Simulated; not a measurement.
Input (B3LYP/def2-TZVPD):

Input:
```yaml
crystal:
  periodic: [false, false, false]
  atoms:
    - {symbol: Sb, position_ang: [-0.61153293, -0.48845125, 0.87283156]}
    - {symbol: I, position_ang: [-1.01210683, 1.89001114, -0.40903937]}
    - {symbol: I, position_ang: [1.60056305, -1.41999201, -0.43085515]}
basis:
  gaussian:
    orbitals: def2-TZVPD
hamiltonian:
  xc: {name: B3LYP}
total_charge: -1
```

Output:

```
Functional definition: B3LYP
integrals: 0.11 GiB planned
1369 factors; their error is unknown
mean field: 0.96 GiB planned
mean field evaluation 1: about -22750.1627 eV, gradient 1.8e1 eV
mean field evaluation 2: about -22749.6591 eV, gradient 2.5e1 eV
mean field evaluation 4: about -22750.7761 eV, gradient 6.1e-1 eV
mean field evaluation 8: about -22751.2905 eV, gradient 8.0e-1 eV
mean field evaluation 16: about -22751.2911 eV, gradient 5.1e-5 eV
mean field -22751.29111356 eV, -836.0945270445 hartree, gradient 4.5e-5 eV, S^2 0.000000; 0 other end points of the search recorded, 0 dependent functions left out
reference -22751.29134703 eV, -836.0945356242 hartree; 37, 37 occupied and 137, 137 virtual orbitals, 1369 factors
Total energy: -22751.29134703 eV, -836.0945356242 hartree
```

This state (charge -1, singlet) is run at the relaxed geometry of the species with charge 0 and multiplicity 2.
